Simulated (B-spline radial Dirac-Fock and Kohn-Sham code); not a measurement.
**Core and valence levels of Lr³⁺**

System: the Lr³⁺ ion, configuration [Rn] 5f13 7s1 (not the ground configuration); nuclear rms radius 5.9465 fm (A = 266).

Level of theory: Dirac-Fock ΔSCF + Breit + QED; a radial atomic solver. No correlation. Energies are counted from the vacuum level. Subshells whose hole state is unreliable or did not converge are left out.

All terms are in eV, carry their sign (relaxation lowers the binding energy) and add up to the binding energy; ⟨r⟩ is the mean radius of the orbital in the initial state.

```tsv
subshell	−ε (Koopmans)	relaxation	Breit	QED	binding energy	⟨r⟩ (bohr)
K	154221.0	-117.97	-718.63	-385.76	152998.6	0.011
L1	30369.0	-70.86	-95.12	-69.03	30134.0	0.047
L2	29390.2	-77.71	-158.04	-9.82	29144.7	0.037
L3	22554.2	-68.81	-75.60	-9.91	22399.8	0.049
M1	8054.3	-41.45	-19.82	-16.07	7977.0	0.123
M2	7603.2	-43.41	-33.16	-2.79	7523.8	0.115
M3	5968.8	-38.49	-14.84	-2.82	5912.6	0.136
M4	5276.3	-42.70	-13.99	0.99	5220.6	0.117
M5	4972.0	-41.20	-9.31	0.28	4921.7	0.123
N1	2257.6	-20.90	-4.91	-4.44	2227.3	0.265
N2	2045.1	-21.23	-8.31	-0.67	2014.9	0.262
N3	1590.7	-18.60	-3.15	-0.71	1568.2	0.301
N4	1258.7	-19.16	-2.59	0.30	1237.2	0.294
N5	1179.1	-18.44	-1.41	0.12	1159.3	0.305
O1	573.3	-9.22	-1.21	-1.20	561.7	0.540
O2	482.0	-8.87	-2.00	-0.14	471.0	0.555
O3	362.5	-7.23	-0.62	-0.15	354.4	0.634
O4	227.2	-6.39	-0.39	0.09	220.6	0.689
O5	209.1	-5.93	-0.12	0.05	203.1	0.717
O6,7	54.35	-3.75	0.14	0.06	50.80	0.958
P2	84.90	-1.66	-0.34	-0.02	82.89	1.278
P3	63.04	-1.01	-0.07	-0.01	61.94	1.521
Q1	30.30	-0.08	-0.03	-0.04	30.15	2.829
```

For the deepest level, K (1s), the Breit terms make up -0.470 % of the binding energy, QED -0.252 % and orbital relaxation -0.077 %.

Spin-orbit splittings: 2p 6744.8 eV, 3p 1611.2 eV, 3d 298.9 eV, 4p 446.7 eV, 4d 77.89 eV, 5p 116.5 eV, 5d 17.41 eV.

Values without a named source are computed, but for edge energies of neutral atoms, which are taken from tables.
